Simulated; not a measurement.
Neutral darmstadtium inside a hard spherical wall (all orbitals vanish at R), configuration held at [Rn] 5f14 6d9 7s1 and not refilled when levels cross. Calculated with a radial shooting solver on a logarithmic mesh with Libxc functionals: scalar-relativistic Kohn-Sham, PBEsol, spin-polarised, spherical densities, finite nucleus; open shells are filled with parallel spins first (spin-orbit coupling, left out, can overturn this in heavy ions); Fermi nuclear charge, rms radius 6.05 fm (estimated from 0.836 A^(1/3) + 0.57 fm). Eigenvalues in eV for spin up, with the zero of energy where the potential of the charges vanishes at infinity; a dash marks a level that is unbound or too diffuse for the functional's potential to be trusted. A positive occupied level is held by the wall or, in an anion where self-interaction has pushed it up, behind a barrier. The pressure on the wall is -dE/dV.

R (bohr) = free: E (hartree) -44664.3843; kinetic (hartree) 58182.508; e(5f) -55.687; e(6p) -52.931; e(7s) -8.458; e(6d) -6.127; e(7p, empty) -; e(7d, empty) -; pressure (GPa) 0
R (bohr) = 20: E (hartree) -44664.3843; kinetic (hartree) 58182.508; e(5f) -55.687; e(6p) -52.931; e(7s) -8.458; e(6d) -6.127; e(7p, empty) -; e(7d, empty) -; pressure (GPa) < 0.0001
R (bohr) = 10: E (hartree) -44664.3843; kinetic (hartree) 58182.509; e(5f) -55.679; e(6p) -52.924; e(7s) -8.453; e(6d) -6.121; e(7p, empty) -0.878; e(7d, empty) 3.059; pressure (GPa) 0.00233
R (bohr) = 8: E (hartree) -44664.3832; kinetic (hartree) 58182.520; e(5f) -55.608; e(6p) -52.855; e(7s) -8.399; e(6d) -6.060; e(7p, empty) -0.525; e(7d, empty) 5.022; pressure (GPa) 0.0605
R (bohr) = 7: E (hartree) -44664.3795; kinetic (hartree) 58182.552; e(5f) -55.443; e(6p) -52.695; e(7s) -8.271; e(6d) -5.920; e(7p, empty) -0.029; e(7d, empty) 6.953; pressure (GPa) 0.329
R (bohr) = 6: E (hartree) -44664.3639; kinetic (hartree) 58182.670; e(5f) -54.947; e(6p) -52.221; e(7s) -7.869; e(6d) -5.504; e(7p, empty) 1.096; e(7d, empty) 10.363; pressure (GPa) 1.92
R (bohr) = 5: E (hartree) -44664.2949; kinetic (hartree) 58183.110; e(5f) -53.478; e(6p) -50.842; e(7s) -6.576; e(6d) -4.278; e(7p, empty) 3.926; e(7d, empty) 17.149; pressure (GPa) 12.6
R (bohr) = 3: E (hartree) -44662.0316; kinetic (hartree) 58193.547; e(5f) -36.145; e(6p) -35.695; e(7s) 15.686; e(6d) 11.827; e(7p, empty) 41.364; e(7d, empty) 78.491; pressure (GPa) 1130

Time and hardware: 8 timed runs behind this took 0.5 to 0.59 s of wall time each (median 0.56 s), on one thread (processor not recorded).
